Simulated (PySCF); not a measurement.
# Unknown compound

Molecular formula: C₆H₁₀FN₃. Simulated spectra:

¹H NMR (400 MHz, computed): δ 7.04 (m, 1H), 1.71 (s, 9H).

¹³C{¹H} NMR (computed): δ 171.1 (C), 108.3 (CH), 57.6 (C), 31.8 (CH3).

Computational details: structure optimised with GFN2-xTB, shieldings: GIAO PBE0/pcSseg-1, in PySCF (non-relativistic Hamiltonian, equivalent nuclei averaged, isolated molecule, one conformer).

Shifts are taken against calculated references (same method and geometry level): ¹H (31.72 ppm) and ¹³C (186.93 ppm) against TMS.

Task: Which of these isomers gave the spectra?
A. CC(C)(C)n1cc(F)nn1
B. CC(C)(C)n1nncc1F
C. Cc1c(F)nnn1C(C)C

Result: A. 

1. The formula gives 3 degrees of unsaturation (1 ring in the answer).
2. 4 carbon signals for 6 carbons: some carbons are equivalent by symmetry or fast rotation.
3. Carbon types of the structure: 2 × C, 1 × CH, 3 × CH3, which accounts for all hydrogens.
4. δC 171.1: aromatic carbon bearing fluorine; an ipso carbon deshielded by its heteroatom.
5. δC 108.3: aromatic CH next to a ring nitrogen.
6. δC 57.6: fully substituted sp3 carbon bonded to N; deshielded by the electronegative neighbour.
7. δC 31.8: methyl carbon; aliphatic region, no heteroatom directly attached.
8. δH 7.04: hydrogen on an aromatic CH next to a ring nitrogen; ring-current deshielding.

The others: Cc1c(F)nnn1C(C)C would give 5 carbon signals, not 4; CC(C)(C)n1nncc1F has carbons computed at 166.6, 120.4, 57.5, 30.0.

Splittings by ¹⁹F in the carbon and heteronuclear signals aren't shown, as no couplings were computed. Shifts are as computed. Against solution values, carbons near 30 ppm lie about +3 ppm off and those near 130 ppm about +5 ppm. Of 1211 compounds with measured shifts, 218 miss one by over three times the rms of a fit or turn the order of signals round; such compounds aren't used in these exercises. Multiplicities follow the n + 1 count of equivalent neighbours, as no J values were calculated; m marks all less simple cases, F and P coupling included.

Time and hardware: 3 timed runs behind this (PBE0/pcSseg-1 NMR shielding; inputs of 20 atoms) took 1.8 to 2.4 min of wall time each, on one thread (processor not recorded).
